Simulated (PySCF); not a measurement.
Choosing a molecule for a target property.

Species are written as SMILES; each is one conformer at its optimised geometry, gas phase, non-relativistic unless stated; the electronic structure was computed with PySCF and density fitting.

The conformers computed, where there is a choice (atom-mapped SMILES and torsion angles):
- `[CH3:1][CH2:2][C@@H:3]([CH3:4])[P@H+:5]1[CH2:6][C@H:7]([CH3:8])[CH2:9]1`: C1–C2–C3–C4 -172°, C2–C3–P5–C6 85°
- `[CH2:1]=[C:2]([CH3:3])[P@H+:4]([CH3:5])[CH2:6][CH2:7][CH2:8][CH3:9]`: C1–C2–P4–C5 61°, C2–P4–C6–C7 177°, P4–C6–C7–C8 56°, C6–C7–C8–C9 173°
- `[CH2:1]=[CH:2][O:3][CH2:4][CH3:5]`: C1–C2–O3–C4 0°, C2–O3–C4–C5 180°

Question: Wanted: HOMO–LUMO gap above 8 eV (PBE0/pcSseg-1) and smallest rotational constant below 2.8 GHz (GFN2-xTB), at GFN2-xTB geometries. Which candidate meets both?
A. `C=COCC`
B. `C=C(C)[P@H+](C)CCCC`
C. `C[C@@H]1O[C@H]1C`
D. `CC[C@@H](C)[P@H+]1C[C@H](C)C1`

Answer: D. Computed values:
| species | HOMO–LUMO gap | smallest rotational constant |
| --- | --- | --- |
| C=C(C)[P@H+](C)CCCC | 7.12 eV | 0.601 GHz |
| C=COCC | 7.77 eV | 2.468 GHz |
| CC[C@@H](C)[P@H+]1C[C@H](C)C1 | 8.61 eV | 0.685 GHz |
| C[C@@H]1O[C@H]1C | 9.43 eV | 3.102 GHz |

Time and hardware: 4 timed runs behind this (PBE0/pcSseg-1 NMR shielding; inputs of 13 to 27 atoms) took 5.4 to 46 s of wall time each, on one thread of AMD EPYC 9R45 (where recorded). Some hosts were shared with other jobs.
